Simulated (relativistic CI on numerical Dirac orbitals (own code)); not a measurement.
## Judd-Ofelt analysis for Fm⁵⁺

Calculated at this level of theory: Dirac-Coulomb-Breit CI, KLI orbitals optimised for each configuration, model QED, valence Slater integrals scaled by 0.85 (own radial code, finite nucleus).

Configuration 5f9 alone, in intermediate coupling. Take Ω₂ = 2.76, Ω₄ = 0.54, Ω₆ = 1.71 (10⁻²⁰ cm²) and refractive index n = 1.5 as given. A_ED = 64π⁴e²ν³ n(n² + 2)²/[27h(2J + 1)] Σ Ω_λ |U^λ|², in Gaussian units with ν in cm⁻¹, and A_MD is n³ times the free-ion magnetic-dipole rate; a dash marks a rate that is forbidden or under 2 % of the level's free-ion decay.

Emitting level 4D°_3/2 at 15478 cm⁻¹ (radiative decay alone: multiphonon quenching in a host is left out, and the level can lie too high or too low):

| To | ν (cm⁻¹) | U² squared | U⁴ squared | U⁶ squared | Free-ion A(M1) (s⁻¹) |
| --- | --- | --- | --- | --- | --- |
| 6H°_15/2 | 15478 | 0.0000 | 0.0000 | 0.0323 | - |
| 4F°_9/2 | 6901 | 0.0000 | 0.2254 | 0.0418 | - |
| 6F°_11/2 | 6298 | 0.0000 | 0.1021 | 0.0318 | - |
| 6H°_13/2 | 4278 | 0.0000 | 0.0000 | 0.1627 | - |

Question: Give the rates, branching ratios and the radiative lifetime.

Answer: The rates are:

| To | λ (nm) | A_ED (s⁻¹) | A_MD (s⁻¹) | β (%) |
| --- | --- | --- | --- | --- |
| 6H°_15/2 | 646 | 112 | 0 | 64.5 |
| 4F°_9/2 | 1449 | 34.6 | 0 | 20.0 |
| 6F°_11/2 | 1588 | 14.9 | 0 | 8.6 |
| 6H°_13/2 | 2337 | 11.9 | 0 | 6.9 |

τ_rad = 5.78e-03 s. Computed level positions enter as ν³, so measured ones would change the rates. For the strongest line (646 nm) and an assumed effective width Δλ = 13 nm (300 cm⁻¹), the Füchtbauer-Ladenburg formula σ = λ⁴A/(8πcn²Δλ) gives a peak emission cross-section of 0.092 × 10⁻²⁰ cm².

The calculation behind this took 0.35 s of wall time on one thread (processor not recorded).
